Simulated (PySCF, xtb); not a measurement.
Al2(mu-Br)2(H)4 (Al2Br2H4), SMILES [AlH2][Br].[AlH2][Br] (of the two monomers; the molecule is their bridged dimer), neutral, multiplicity 1.

Harmonic wavenumbers (cm⁻¹) from GFN2-xTB run with xtb 6.7.1 at its own minimum, in rising order: 27, 95, 193, 272, 292, 307, 380, 397, 414, 419, 491, 657, 700, 723, 1831, 1832, 1856, 1865.

Task: What does PBE-D3(BJ)/def2-SVP (PySCF) give at its own minimum? (An estimate is asked for; the answer gives what the named calculation found.)

Result: 15, 126, 214, 275, 288, 289, 412, 428, 428, 442, 578, 675, 701, 719, 1904, 1908, 1929, 1931. Paired by order, the mean absolute difference is 33 cm⁻¹ and the zero-point energies are 18.2 and 19.0 kcal/mol.
